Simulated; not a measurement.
The promethium ion Pm4+, configuration [Xe] 4f3 (the NIST ground configuration). All-electron calculation, Dirac Kohn-Sham, LDA (Slater exchange, Perdew-Wang correlation), spin-unpolarised, spherical densities, point nucleus; open shells fill j = l - 1/2 first. Program: a radial shooting solver on a logarithmic mesh with Libxc functionals.

Unscreened Slater integrals over Kohn-Sham orbitals (eV). Large and small components are both included. Empty in this configuration: 4f7/2.

F0(4f5/2,4f5/2): 28.882
F2(4f5/2,4f5/2): 13.815
F4(4f5/2,4f5/2): 8.6831
F0(4f5/2,5p3/2): 18.612
F2(4f5/2,5p3/2): 6.5704
G2(4f5/2,5p3/2): 3.2716
G4(4f5/2,5p3/2): 2.5875
F0(4f5/2,5p1/2): 19.318
G2(4f5/2,5p1/2): 3.7196
F0(4f5/2,5s1/2): 20.723
G3(4f5/2,5s1/2): 3.9250
F0(4f5/2,4f7/2): 28.762
F2(4f5/2,4f7/2): 13.756
F4(4f5/2,4f7/2): 8.6457
G2(4f5/2,4f7/2): 13.730
G4(4f5/2,4f7/2): 8.6301
G6(4f5/2,4f7/2): 6.2129
F0(5p3/2,5p3/2): 15.566
F2(5p3/2,5p3/2): 8.4460
F0(5p3/2,5p1/2): 15.914
G2(5p3/2,5p1/2): 8.5617
F0(5p3/2,5s1/2): 16.562
G1(5p3/2,5s1/2): 11.051
F0(5p3/2,4f7/2): 18.582
F2(5p3/2,4f7/2): 6.6038
G2(5p3/2,4f7/2): 3.3223
G4(5p3/2,4f7/2): 2.6215
F0(5p1/2,5p1/2): 16.297
F0(5p1/2,5s1/2): 17.012
G1(5p1/2,5s1/2): 11.711
F0(5p1/2,4f7/2): 19.285
G4(5p1/2,4f7/2): 2.9383
F0(5s1/2,5s1/2): 17.858
F0(5s1/2,4f7/2): 20.682
G3(5s1/2,4f7/2): 3.9701
F0(4f7/2,4f7/2): 28.642
F2(4f7/2,4f7/2): 13.699
F4(4f7/2,4f7/2): 8.6095
F6(4f7/2,4f7/2): 6.1977

Timing: the run behind this took 0.19 s (wall time) on one thread (processor not recorded).
